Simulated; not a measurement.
**A family of molecules: the atomisation energy (no zero-point term)**

One atom is swapped for its congeners: CH4BO2 `CO[B]O`; CH4AlO2 `C[O][Al][OH]`; CH4GaO2 `C[O][Ga][OH]`; CH4InO2 `C[O][In][OH]`. All are doublets with charge 0.

Shapes, held fixed at every level: PBE0-D4/def2-TZVP. Flexible molecules stand in one conformer, not always the lowest. Programs: an electronic-structure code. Values in eV.

Task: How should the atomisation energy change along the series?

Result: At CCSD(T)/def2-TZVPP the atomisation energy falls at every step, from 31.88 to 26.81 eV. Every level shows the same order. Open shells run unrestricted unless RO is named. For atoms past krypton def2 sets carry core potentials with scalar relativity. Relativity is left out for Ga unless named. Correlated rows may include outer-core shells of Ga, In, which these sets cover unevenly. Spin-orbit coupling, which grows down the group, is left out (summed over each molecule's free atoms 0.02, 0.03, 0.09, 0.21 eV).

```
              level  CH4BO2  CH4AlO2  CH4GaO2  CH4InO2
      HF/def2-TZVPP   23.91    21.95    19.82    18.52
  PBE-D4/def2-TZVPP   33.76    31.29    29.40    28.36
B3LYP-D4/def2-TZVPP   32.86    30.63    28.54    27.46
 wB97X-V/def2-TZVPP   32.73    30.65    28.70    27.58
    CCSD/def2-TZVPP   31.37    29.42    27.55    26.25
 CCSD(T)/def2-TZVPP   31.88    29.90    28.07    26.81
```

Timing: 16 timed runs behind this (inputs of 8 atoms) needed 1.1 s to 7.3 min of wall time each (median 5.3 s), on 2 to 4 threads of AMD EPYC 7R13 or Arm Neoverse V1 (where recorded), plus one NVIDIA H100 GPU for 2 of the runs. Some hosts and some GPUs were shared, so the times are rough. The program was a development build.
